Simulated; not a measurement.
Two structures of CH$_{6}$AlFOS, singlet, reached by relaxing down either side of one saddle point (PBE0-D4/def2-TZVP). Energies are electronic, without zero-point energy. Program: an electronic-structure code. Basis: def2-TZVPP and def2-QZVPP. Cores are frozen in the correlated methods. Extrapolation: Hartree–Fock as exp(−7.88 √X), correlation as X^−2.97. First:

```xyz
11
angstrom
Al -0.1867 0.1915 0.3522
S 0.8160 2.1743 0.1103
C -1.4737 -0.3795 -0.9798
F -0.3487 -0.2929 1.9470
H 2.1557 -0.2049 -0.0365
O 1.4707 -0.8836 0.0739
H 1.1200 2.2530 1.4175
H -1.1192 -0.1749 -1.9945
H -1.6801 -1.4515 -0.9106
H -2.4263 0.1443 -0.8598
H 1.6723 -1.3759 0.8803
```

Second:

Al1  (-0.118, -0.424, 0.407)
S2  (0.886, 1.951, 0.160)
C3  (-1.466, -0.442, -0.988)
F4  (-0.562, -0.162, 1.997)
H5  (2.058, 1.457, -0.274)
O6  (1.334, -1.301, 0.173)
H7  (1.278, 1.947, 1.445)
H8  (-1.018, -0.342, -1.980)
H9  (-2.023, -1.384, -0.983)
H10  (-2.194, 0.365, -0.865)
H11  (1.825, -1.663, 0.908)
(Å)

(1) Which bonds change from the first to the second?

(2) Give the saddle point's structure and its height above each. (To be estimated.)

No T1 diagnostic of these runs exceeds 0.012.

Answers

(1) CH₄AlFS ([CH3][Al]([F])[SH]) + H₂O → CH₄AlFO ([CH3][Al]([OH])[F]) + H₂S (still joined by a long Al–S bond); bonds formed: S2–H5; dative contacts that become bonds: Al1–O6; bonds broken: H5–O6; bonds weakened to dative contacts: Al1–S2.

(2) By the calculation: 63.4 kJ/mol above the first and 39.8 kJ/mol above the second (CCSD(T) at an estimated basis limit (MP2 extrapolated from triple and quadruple zeta, plus CCSD(T) − MP2 in triple zeta)).
```
11
angstrom
Al -0.1641 -0.1332 0.3701
S 1.1374 1.9012 0.0625
C -1.5069 -0.4328 -0.9888
F -0.5353 -0.1876 1.9917
H 1.7939 0.5060 0.0991
O 1.4845 -0.8308 0.1095
H 1.2340 2.0592 1.3941
H -1.1027 -0.2784 -1.9930
H -1.8920 -1.4561 -0.9442
H -2.3588 0.2412 -0.8649
H 1.9103 -1.3888 0.7639
```

Labels in which every atom is bracketed show which atoms are joined, not bond orders.

For scale, one of the runs: CCSD(T)/def2-TZVPP, 261 basis functions, launched by `dft run in.yaml --threads 8 --pin off --events-out ev --progress --plain --max-ram 19148MiB`. Time: 21 s of wall clock on 8 CPU threads of an Intel Xeon 6975P-C; the host was shared. Peak host memory: 6.6 GiB.
